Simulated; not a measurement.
Results of a calculation; reference values are marked as such.
All-electron atom: Pu in [Rn] 5f5.5 7s2 7p0.5 (fractional occupations, a model configuration). Code: a radial shooting solver on a logarithmic mesh with Libxc functionals. Model: Dirac Kohn-Sham, PBEsol, spin-unpolarised, spherical densities, point nucleus; open shells are shared between the two j in proportion to 2j + 1. Some entries of the table are withheld. Estimate them.

orbital      occ.  eigenvalue (hartree)  <r> (bohr)
1s1/2           2             -4485.890     0.01320
2s1/2           2             -844.6709     0.05463
2p1/2           2             -814.8318         (1)
2p3/2           4             -658.1748         (2)
3s1/2           2             -214.7173      0.1424
3p1/2           2             -201.2001      0.1337
3p3/2           4             -164.8977      0.1525
3d3/2           4                   (3)      0.1313
3d5/2           6                   (4)      0.1369
4s1/2           2             -55.42019      0.3090
4p1/2           2             -49.30263         (5)
4p3/2           4             -39.73124         (6)
4d3/2           4             -30.07161         (7)
4d5/2           6             -28.32484         (8)
4f5/2           6             -15.61218      0.3380
4f7/2           8             -15.14841      0.3433
5s1/2           2             -12.45820      0.6395
5p1/2           2             -10.04575      0.6637
5p3/2           4              -7.71519      0.7434
5d3/2           4              -4.19868      0.8275
5d5/2           6              -3.85218      0.8556
6s1/2           2              -1.89274       1.412
6p1/2           2              -1.19285       1.580
6p3/2           4              -0.81928       1.832
5f5/2     2.35714              -0.19108         (9)
7s1/2           2              -0.17692       3.923
5f7/2     3.14286              -0.15201        (10)
7p1/2    0.166667              -0.07268       5.159
7p3/2    0.333333              -0.04840       6.107

Answer. 
(1) 2p1/2 <r> (bohr): 0.04413
(2) 2p3/2 <r> (bohr): 0.05464
(3) 3d3/2 eigenvalue (hartree): -143.7618
(4) 3d5/2 eigenvalue (hartree): -136.4899
(5) 4p1/2 <r> (bohr): 0.3070
(6) 4p3/2 <r> (bohr): 0.3441
(7) 4d3/2 <r> (bohr): 0.3399
(8) 4d5/2 <r> (bohr): 0.3509
(9) 5f5/2 <r> (bohr): 1.353
(10) 5f7/2 <r> (bohr): 1.405

The run behind this took 0.27 s of wall time on one thread (processor not recorded).
